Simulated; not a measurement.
Reactions of FGaH7NSi2 (`N[SiH2][Ga]([F])[SiH3]`).

Computed with an electronic-structure code on PBE0-D4/def2-TZVP structures; ΔE is electronic, products minus reactants. CCSD(T)/CBS is the MP2 limit (def2-TZVPP, def2-QZVPP) plus CCSD(T) − MP2 in def2-TZVPP, frozen cores. This one scheme is used for every species. DFT in def2-TZVPP. def2 core potentials past Kr. For Ga, I outer-core shells are correlated without core-valence functions, which leaves a few kJ/mol of doubt a bond. Scalar relativity is left out up to krypton. Each species was taken in one conformer, which may not be the lowest.

```tsv
reaction	r2SCAN-D4 (eV)	PBE0-D4 (eV)	CCSD(T)/CBS(def2) (eV)
`N[SiH2][Ga]([F])[SiH3]` + CH₄ → `[CH3][Ga]([F])[SiH3]` + `N[SiH3]`	0.25	0.29	0.16
`N[SiH2][Ga]([F])[SiH3]` + `O=CO` → `N[SiH2]OC=O` + `[F][GaH][SiH3]`	-0.89	-0.78	-0.95
`N[SiH2][Ga]([F])[SiH3]` + `CC(F)C=N` → `CC(F)[SiH2]N` + `N=[CH][Ga]([F])[SiH3]`	0.42	0.46	0.34
`N[SiH2][Ga]([F])[SiH3]` + HI → `N[SiH2]I` + `[F][GaH][SiH3]`	-0.92	-0.88	-0.94
`N[SiH2][Ga]([F])[SiH3]` + H–F → `[F][Ga]([F])[SiH3]` + `N[SiH3]`	-0.93	-0.77	-0.87
`N[SiH2][Ga]([F])[SiH3]` → `[F][GaH][SiH3]` + `N[SiH]`	1.85	1.84	1.71
```

Largest T1 diagnostic: 0.016, for `O=CO`.

Wall times of runs on species here: PBE0-D4/def2-TZVP vibrational analysis (10 runs), 1.2 s to 2.2 min each. They ran on 2 to 4 threads of various AMD EPYC and Arm Neoverse processors (where recorded). Some shared hosts; development build.
